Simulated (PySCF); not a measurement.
Telling isomers of C₅H₅F₃O apart by NMR

PySCF calculation with shieldings: GIAO PBE0/pcSseg-1 and structure optimised with GFN2-xTB; rapidly exchanging positions averaged, no solvent model, one conformer, relativity neglected.

δ = σ(ref) − σ, references computed at the same level: TMS for $^{1}$H (σref 31.72), $^{13}$C (σref 186.93). Splittings of carbon signals by F and P are missing where no couplings were computed. Where no couplings were computed, multiplicities follow the n + 1 count of equivalent neighbours, and m marks all less simple cases (inequivalent or close neighbours, rings, F or P nearby). Shifts are as computed. Against solution values, carbons near 30 ppm lie about +3 ppm off and those near 130 ppm about +5 ppm. Of 1211 compounds with measured shifts, 218 miss one by over three times the rms of a fit or turn the order of signals round; such compounds aren't used in these exercises.

(1) Tabulate the signals of `C=COC(=C)C(F)(F)F`, `FC(F)[C@@H]1C=C[C@@H](F)O1`, `CC(=O)/C(F)=C/C(F)F` and their relative energies.

(2) What is the quickest way to tell C=COC(=C)C(F)(F)F from CC(=O)/C(F)=C/C(F)F?

(3) What is the quickest way to tell FC(F)[C@@H]1C=C[C@@H](F)O1 from CC(=O)/C(F)=C/C(F)F?

(4) What is the quickest way to tell C=COC(=C)C(F)(F)F from FC(F)[C@@H]1C=C[C@@H](F)O1?

## Answers

(1) 
```json
{"SMILES": "C=COC(=C)C(F)(F)F", "carbon types": "2×C 1×CH 2×CH2", "δC": "158.2, 152.3, 129.0, 104.1, 94.5", "δH": "6.70 (m, 1H), 5.29 (m, 1H), 5.28 (m, 1H), 4.91 (m, 1H), 4.71 (m, 1H)", "E rel. (kcal/mol)": "15.8"}
{"SMILES": "FC(F)[C@@H]1C=C[C@@H](F)O1", "carbon types": "5×CH", "δC": "139.4, 138.4, 121.5, 121.0, 92.9", "δH": "6.78 (m, 1H), 6.59 (m, 1H), 6.40 (m, 1H), 6.31 (m, 1H), 5.35 (m, 1H)", "E rel. (kcal/mol)": "0.0"}
{"SMILES": "CC(=O)/C(F)=C/C(F)F", "carbon types": "2×C 2×CH 1×CH3", "δC": "197.1, 166.5, 117.0, 115.9, 29.1", "δH": "6.96 (m, 1H), 6.46 (m, 1H), 2.48 (s, 3H)", "E rel. (kcal/mol)": "0.8"}
```

Energies are electronic energies at PBE0/pcSseg-1 on these geometries, without zero-point or thermal terms, each for the one conformer computed, which needn't be the lowest.

(2) Both give the same number of carbon signals, but DEPT or the intensities differ. The first has a β carbon of an enol-ether or enamine type C=C (CH2) at 104.1 ppm, the second a methyl carbon α to a carbonyl (CH3) at 29.1 ppm. Their most deshielded carbons lie at 158.2 and 197.1 ppm.

(3) Both give the same number of carbon signals, but DEPT or the intensities differ. The first has an allylic sp3 CH bonded to O at 92.9 ppm, the second a ketone carbonyl carbon (C) at 197.1 ppm. Their most deshielded carbons lie at 139.4 and 197.1 ppm.

(4) Both give the same number of carbon signals, but DEPT or the intensities differ. The first has an alkene carbon bearing oxygen (C) at 158.2 ppm, the second an allylic sp3 CH bonded to O at 92.9 ppm. Their most deshielded carbons lie at 158.2 and 139.4 ppm.

Run times: 3 timed runs behind this (PBE0/pcSseg-1 NMR shielding; inputs of 14 atoms) took 24 to 46 s of wall time each, on one thread of Arm Neoverse N1 or Arm Neoverse V2. The hosts were shared with other jobs.
